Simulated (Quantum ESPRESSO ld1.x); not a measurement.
The numbers below are computed, except where a source is named.
Question: Coulomb parameter of the 5f shell of the fermium ion Fm3+ in the model configuration [Rn] 5f9.5 7s1.5, as a second difference U = [E(n + 0.25) + E(n - 0.25) - 2 E(n)] / (0.25)^2 with all orbitals relaxed. "Bare": the charge of the atom changes with n. "Screened": the 7s shell takes up the change at fixed total charge, which measures U(5f,5f) + U(7s,7s) - 2 U(5f,7s). Code: ld1.x of Quantum ESPRESSO 7.5. Model: scalar-relativistic Kohn-Sham, LDA (Slater exchange, VWN5 correlation), spin-unpolarised, spherical densities, point nucleus. Estimate both.

Answer: U(bare) = 16.826 eV, U(screened by 7s) = 5.264 eV, against the Slater integral F0(5f,5f) = 24.358 eV with frozen orbitals.

Cost: 5 timed runs behind this took 0.76 to 1.3 s of wall time each (median 0.88 s), on one thread (processor not recorded).
